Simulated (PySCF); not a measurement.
Ranking problems on computed properties.

Each SMILES stands for a single optimised conformer of the isolated species, non-relativistic unless stated; the electronic structure was computed with PySCF and density fitting.

The conformers computed, where there is a choice (atom-mapped SMILES and torsion angles):
- `[F:1][Si:2]([F:3])([F:4])[SH:5]`: H–S5–Si2–F1 -63°
- `[CH2:1]=[CH:2][O:3][SiH:4]([F:5])[F:6]`: C1–C2–O3–Si4 165°, C2–O3–Si4–F5 -81°
- `[CH3:1][NH:2][C:3]([CH3:4])=[S:5]`: C1–N2–C3–C4 179°
- `[CH3:1][N:2]([CH3:3])[SiH2:4][B:5]([F:6])[F:7]`: C1–N2–Si4–B5 44°, N2–Si4–B5–F6 180°
- `[CH2:1]=[N:2][CH2:3][CH2:4][SH:5]`: C1–N2–C3–C4 123°, N2–C3–C4–S5 -67°, H–S5–C4–C3 65°
- `[CH:1]#[C:2][CH2:3][CH2:4][CH2:5][C:6]#[N:7]`: C2–C3–C4–C5 61°, C3–C4–C5–C6 63°

Task: Rank by HOMO energy, highest first (CAM-B3LYP/def2-SVPD at PBE0-D3(BJ)/def2-SVP geometries).
A. `CNC(C)=S`
B. `C=CO[SiH](F)F`
C. `F[Si](F)(F)S`
D. `Cc1ncccc1`
E. `C(F)(C#C)F`

Result: A (-7.32 eV), D (-8.54 eV), B (-8.80 eV), C (-10.06 eV), E (-10.32 eV).

Task: Give the two extremes of that set in hartree.

Result: `C#CC(F)F`: -0.379 Eh; `CNC(C)=S`: -0.269 Eh.

Task: Rank by dipole moment, lowest first (CAM-B3LYP/def2-SVPD at PBE0-D3(BJ)/def2-SVP geometries).
A. `CC1=CC=CC=N1`
B. `C#CC(F)F`
C. `CN(C)[SiH2]B(F)F`
D. `O=CC#CC[SiH3]`
E. `C=NCCS`

Result: E (1.66 D), C (1.81 D), A (1.99 D), B (2.28 D), D (4.19 D).

Task: Rank by smallest rotational constant, highest first (PBE0-D3(BJ)/def2-SVP).
A. `C=NCCS`
B. `C(NC)(C)=S`
C. `C#CC(F)F`
D. `Cc1ccccn1`
E. `O=CC#CC[SiH3]`
F. `N#CC=C1CCC1`
G. `C#CCCCC#N`
H. `F[Si](F)(F)S`

Result: C (3.006 GHz), H (2.302 GHz), B (2.143 GHz), A (1.983 GHz), D (1.826 GHz), G (1.409 GHz), F (1.328 GHz), E (0.931 GHz).

Task: Give the two extremes of that set in cm⁻¹.

Result: `O=CC#CC[SiH3]`: 0.0310 cm⁻¹; `C#CC(F)F`: 0.1003 cm⁻¹.

Task: Rank by electronic spatial extent ⟨r²⟩ about the centre of nuclear charge, lowest first (CAM-B3LYP/def2-SVPD at PBE0-D3(BJ)/def2-SVP geometries).
A. `CNC(C)=S`
B. `N#CC=C1CCC1`
C. `C#CC(F)F`
D. `CC1=CC=CC=N1`

Result: C (384 bohr²), A (593 bohr²), D (686 bohr²), B (872 bohr²).

Task: Rank by vertical ionisation energy, highest first (ΔSCF CAM-B3LYP/def2-SVPD at PBE0-D3(BJ)/def2-SVP geometries).
A. `C#CC(F)F`
B. `F[Si](F)(F)S`
C. `C=CO[SiH](F)F`
D. `S=C(NC)C`
E. `CN(C)[SiH2]B(F)F`
F. `C=NCCS`

Result: A (11.60 eV), B (11.31 eV), C (9.81 eV), F (9.27 eV), E (8.53 eV), D (8.15 eV).

Task: Give the two extremes of that set in kJ/mol.

Result: `CNC(C)=S`: 786 kJ/mol; `C#CC(F)F`: 1120 kJ/mol.

Task: Rank by lowest triplet excitation (Tamm–Dancoff), lowest first (TDA CAM-B3LYP/def2-SVPD at PBE0-D3(BJ)/def2-SVP geometries).
A. `C=NCCS`
B. `[SiH](F)(F)OC=C`
C. `C#CC(F)F`
D. `CNC(C)=S`
E. `F[Si](F)(F)S`
F. `CN(C)[SiH2]B(F)F`

Result: D (3.19 eV), A (4.14 eV), B (4.26 eV), F (4.63 eV), C (5.18 eV), E (6.00 eV).

Task: By how much do the two ends of that ranking differ?

Result: By 2.81 eV, between `F[Si](F)(F)S` and `CNC(C)=S`.

Wall-clock times: PBE0-D3(BJ)/def2-SVP geometry optimisation (8 runs, 6 to 14 atoms), 16 to 72 s each; TDDFT CAM-B3LYP/def2-SVPD (9 runs, 6 to 15 atoms), 26 s to 2.6 min each. They ran on one thread of Arm Neoverse N1 (where recorded). The times give a sense of scale, and aren't a controlled comparison. Some hosts were shared with other jobs.
